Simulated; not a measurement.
The numbers below are computed, except where a source is named.
All-electron atom: N2+ in [He] 2s2 2p1. Code: a radial shooting solver on a logarithmic mesh with Libxc functionals. Model: non-relativistic Kohn-Sham, PBEsol, spin-unpolarised, spherical densities, point nucleus.

Local quantities along the radius. ELF = 1/(1 + alpha^2) is the electron localisation function; alpha = (tau - tau_W)/tau_unif compares the Pauli kinetic energy density with that of the uniform gas.

r (bohr)    ELF     alpha
0.01073   1.000  0.001136
0.0119    1.000  0.001162
0.01321   1.000  0.001192
0.01454   1.000  0.001223
0.01613   1.000  0.001262
0.0179    1.000  0.001306
0.0197    1.000  0.001354
0.02186   1.000  0.001413
0.02406   1.000  0.001476
0.0267    1.000  0.001557
0.02963   1.000  0.001652
0.03261   1.000  0.001755
0.03618   1.000  0.001888
0.04015   1.000  0.002049
0.0442    1.000  0.002229
0.04904   1.000  0.002467
0.05398   1.000  0.002738
0.0599    1.000  0.003106
0.06646   1.000  0.003575
0.07316   1.000  0.004132
0.08118   1.000  0.004920
0.08936   1.000  0.005885
0.09915   1.000  0.007302
0.11      1.000  0.009288
0.1211    1.000   0.01188
0.1344    1.000   0.01597
0.1491    1.000   0.02216
0.1641    0.999   0.03095
0.1821    0.998   0.04608
0.2005    0.995   0.06895
0.2224    0.988    0.1111
0.2468    0.966    0.1867
0.2717    0.911    0.3124
0.3015    0.760    0.5624
0.3345    0.488     1.025
0.3682    0.247     1.745
0.4086    0.110     2.848
0.4497    0.064     3.829
0.499     0.056     4.115
0.5537    0.083     3.335
0.6095    0.164     2.260
0.6763    0.358     1.339
0.7444    0.594    0.8275
0.826     0.779    0.5324
0.9166    0.870    0.3872
1.009     0.906    0.3223
1.119     0.921    0.2926
1.242     0.923    0.2896
1.367     0.914    0.3058
1.517     0.893    0.3455
1.67      0.857    0.4090
1.853     0.786    0.5221
2.056     0.664    0.7115
2.263     0.497     1.005
2.511     0.290     1.564
2.787     0.127     2.622
3.068     0.046     4.531
3.404     0.013     8.885
3.747     0.003     17.89
4.157     0.001     41.73

On this mesh the ELF has minima near r = 0.50 bohr, which separate the shells, and maxima near 1.2 (0.92).

The calculation behind this took 0.03 s (wall time) on one thread (processor not recorded).
